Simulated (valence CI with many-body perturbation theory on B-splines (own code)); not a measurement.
The 14-electron sequence from Re61+ to Ac75+

Method: relativistic CI+MBPT: four valence electrons over a frozen Dirac-Fock core [Ne], a basis of 11 s, 11 p, 9 d, 7 f, 5 g, 2 h, 1 i functions for each j, with the one-electron correlation potential Σ1, the two-electron term Σ2, the three-electron term Σ3, Breit, model QED; selected CI, second order for the rest (own B-spline code, finite nucleus). Basis and details of the method differ along the sequence, and some ions are missing.

Excitation energies in eV above the lowest level of each ion. Labels name the leading LS component, so a column can jump where levels mix; a blank means that no level of the computed list carries the label, and where several do, the lowest of them is shown. The ionisation energies from NIST are mostly theoretical or semi-empirical. By estimate, excited configurations hold to about 0.1 % in light ions and 0.5 % in heavy ones, terms of the ground configuration to 0.5 to 2 %, and small fine-structure intervals to 10 cm⁻¹ or more; near the neutral end and where shells cross, configurations can be misplaced by 0.1 to 0.6 eV.

```tsv
Ion	Lowest level	IE (eV)	IE, NIST (eV)	3s 3p3 3D°_1	3s2 3p 3d 3F°_2	3s2 3p 3d 3D°_1	3s2 3p 3d 3P°_2	3s 3p2 3d 3D_1	3s 3p2 3d 3D_2	3s 3p3 3D°_2
Re61+	3s2 3p2 3P_0	6811.6	6810 ± 12	571.9	595.4	640.2	701.8	772.2	779.8	906.4
Os62+	3s2 3p2 3P_0	7041.1	7039 ± 15	601.0	624.2	670.0	736.5	804.8	813.1	959.8
Ir63+	3s2 3p2 3P_0	7275.4	7274 ± 19	631.5	654.3	701.1	772.8	838.9	846.6	1016
Pt64+	3s2 3p2 3P_0	7514.5	7512 ± 24	663.4	685.8	733.7	810.7	874.5	882.4	1075
Au65+	3s2 3p2 3P_0	7758.4	7760 ± 30	696.9	718.8	767.9	850.5	911.6	919.7	1137
Hg66+	3s2 3p2 3P_0	8007.3	8010 ± 40	731.9	753.4	803.6	892.1	950.3	958.6	1202
Tl67+	3s2 3p2 3P_0	8261.3	8260 ± 40	768.6	789.6	840.9	935.6	990.8	999.2	1270
Pb68+	3s2 3p2 3P_0	8520.3	8520 ± 50	807.1	827.5	880.0	981.1	1033	1042	1342
Bi69+	3s2 3p2 3P_0	8784.6	8780 ± 50	847.4	867.2	920.9	1029	1077	1086	1418
At71+	3s2 3p2 3P_0	9329.1	9330 ± 60	933.7	952.3	1008	1131	1171	1180	1580
Rn72+	3s2 3p2 3P_0	9609.6	9610 ± 70	979.8	997.9	1055	1185	1221	1230	1668
Fr73+	3s2 3p2 3P_0	9895.7	9890 ± 90	1028	1046	1104	1242	1273	1283	1759
Ra74+	3s2 3p2 3P_0	10188	10190 ± 90	1079	1096	1156	1302	1328	1337	1855
Ac75+	3s2 3p2 3P_0	10485	10480 ± 100	1132	1148	1209	1364	1385	1395	1956
```

(1) Does the computed ground configuration or its J change in this range?

Shares of the ionisation energy in eV, for some of the ions:

```tsv
Ion	Σ1	Σ2	Σ3	Breit	QED
Re61+	1.18	0.137	-0.242	-10.6	-0.210
Ir63+	1.20	0.154	-0.247	-11.7	-0.285
Au65+	1.22	0.173	-0.253	-13.0	-0.376
Tl67+	1.24	0.192	-0.259	-14.3	-0.483
Bi69+	1.26	0.213	-0.265	-15.7	-0.608
Rn72+	1.30	0.247	-0.276	-18.0	-0.837
Ra74+	1.32	0.271	-0.283	-19.7	-1.02
```

## Answers

(1) No, it stays 3s2 3p2 with J = 0; its leading component is 69 % 3P at the start and 68 % 3P at the end, where the leading jj configuration holds 100 %.

Time and hardware: 14 timed runs behind this needed 2.4 to 4.2 min of wall time each (median 3.3 min), on one thread of various Arm Neoverse and Intel Xeon processors. The hosts were shared with other jobs, which can slow a run.
